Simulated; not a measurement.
A set of 12 reactions (redistribution), with CCSD(T)/CBS values in kJ/mol:

```
                                                                                       reaction      ΔE
                          `[SiH3][O][SnH3]` + `N[BH][GeH3]` → `N[BH][SnH3]` + `[SiH3][O][GeH3]`     1.6
                  `C[SiH](Br)Br` + `[NH2][Al]([OH])[F]` → `C[SiH](F)Br` + `[NH2][Al]([OH])[Br]`   -22.7
                `[OH][In]([OH])[O][SiH3]` + `OB(Cl)Cl` → `[OH][In]([OH])[Cl]` + `OB(Cl)O[SiH3]`  -122.1
        `[CH3][AlH][CH2][GeH3]` + `OC(F)O[SiH2]F` → `OC(F)[O][GeH3]` + `[CH3][AlH][CH2][SiH2]F`    53.2
  `N[SiH2][CH2][GeH2][NH2]` + `F[SiH]([SiH3])S` → `N[SiH2][SiH](F)S` + `[NH2][GeH2][CH2][SiH3]`    15.4
                        `CO[SiH](Cl)I` + `[F][GaH][SiH3]` → `CO[SiH]([SiH3])Cl` + `[F][GaH][I]`   -24.5
                            `N[SiH](O)BO` + `N[Si](F)(Cl)Cl` → `N[SiH](O)[Si](N)(Cl)Cl` + `OBF`   -32.5
         `[F][Sn]([F])([SiH3])[Cl]` + `CC1=C[SiH2]1` → `[F][SnH]([F])[SiH3]` + `ClCC1=C[SiH2]1`   166.7
                                      `B[N](C)[ZnH]` + `N[SiH2]F` → `[F][ZnH]` + `BN(C)[SiH2]N`    38.5
`[NH2][Ti]([OH])([OH])[Cl]` + `O=[CH][GaH][F]` → `[OH][Ti]([OH])([F])[Cl]` + `[NH2][GaH][CH]=O`   -53.0
                `B[SiH2]C(=N)O` + `[SiH3]S[CH2][GeH3]` → `BS[CH2][GeH3]` + `N=C(O)[SiH2][SiH3]`   -93.6
                     `[OH][GaH][SeH]` + `O=C(O)O[SiH3]` → `O=C([SeH])O[SiH3]` + `[OH][GaH][OH]`    67.3
```

Calculated with an electronic-structure code (gas phase, PBE0-D4/def2-TZVP geometries, no zero-point term in ΔE). CCSD(T)/CBS is the MP2 limit (def2-TZVPP, def2-QZVPP) plus CCSD(T) − MP2 in def2-TZVPP, frozen cores. This one scheme is used for every species. Functionals use def2-TZVPP. def2 core potentials past Kr. For Br, Ga, Ge, I, In, Se, Sn, Ti outer-core shells are correlated without core-valence functions, which leaves a few kJ/mol of doubt a bond. Scalar relativity is left out up to krypton. One conformer a species, not always the lowest.

Question: Give the mean, mean absolute and largest difference (level minus CCSD(T)/CBS, kJ/mol) for: PBE-D4, r2SCAN-D4, ωB97X-V, ωB97M-V, PBE, r2SCAN, PBE0, MP2/def2-TZVPP, SCS-MP2/def2-TZVPP, CCSD(T)/def2-TZVPP, MP2/def2-QZVPP, SCS-MP2/def2-QZVPP, HF/CBS(def2), CCSD/CBS(def2). (Estimate.)

Answer: Computed: 
| level | mean | mean absolute | largest |
| --- | --- | --- | --- |
| PBE-D4 | -4.6 | 5.4 | -18.1 |
| r2SCAN-D4 | -2.9 | 4.4 | -9.9 |
| ωB97X-V | -2.6 | 4.0 | 8.0 |
| ωB97M-V | -1.8 | 3.4 | 8.5 |
| PBE | -3.8 | 4.7 | -14.6 |
| r2SCAN | -2.6 | 4.4 | -9.6 |
| PBE0 | -2.5 | 5.3 | 15.1 |
| MP2/def2-TZVPP | -0.9 | 3.0 | -8.9 |
| SCS-MP2/def2-TZVPP | -1.0 | 3.5 | -8.2 |
| CCSD(T)/def2-TZVPP | -1.8 | 2.8 | -6.4 |
| MP2/def2-QZVPP | 0.2 | 2.5 | -7.2 |
| SCS-MP2/def2-QZVPP | 0.0 | 2.6 | -7.1 |
| HF/CBS(def2) | -0.2 | 12.1 | -31.3 |
| CCSD/CBS(def2) | 0.4 | 2.0 | 5.1 |

The largest T1 diagnostic in the set is 0.024, for `[NH2][Ti]([OH])([OH])[Cl]` (customary mark 0.02).

CCSD(T)/CBS is a level of theory with its own doubt, and the functionals carry their triple-zeta basis error, so these figures describe this set and don't rank the functionals.

Wall times of runs on species here (3 to 15 atoms): PBE-D4/def2-TZVPP single point (48 runs), 0.86 to 10 s each on 2 to 4 threads, plus one NVIDIA H100 GPU for 2 of the runs; r2SCAN-D4/def2-TZVPP single point (48 runs), 1.5 to 9.5 s each on 2 to 4 threads, plus one NVIDIA H100 GPU for 2 of the runs; wB97X-V/def2-TZVPP single point (48 runs), 2 to 16 s each on 2 to 4 threads, plus one NVIDIA H100 GPU for 2 of the runs; MP2/def2-QZVPP single point (43 runs), 3.5 to 39 s each on 2 to 4 threads, plus one NVIDIA H100 GPU for 3 of the runs; PBE0-D4/def2-TZVP relaxation (48 runs), 4.9 s to 3.5 min each on 2 to 4 threads, plus one NVIDIA H100 GPU for 3 of the runs; PBE0-D4/def2-TZVP vibrational analysis (32 runs), 9.5 s to 4.9 min each on 2 to 4 threads, plus one NVIDIA H100 GPU for one of the runs. They ran on various AMD EPYC, Arm Neoverse and Intel Xeon processors (where recorded). Some hosts and some GPUs were shared, so the times are rough. The program was a development build.
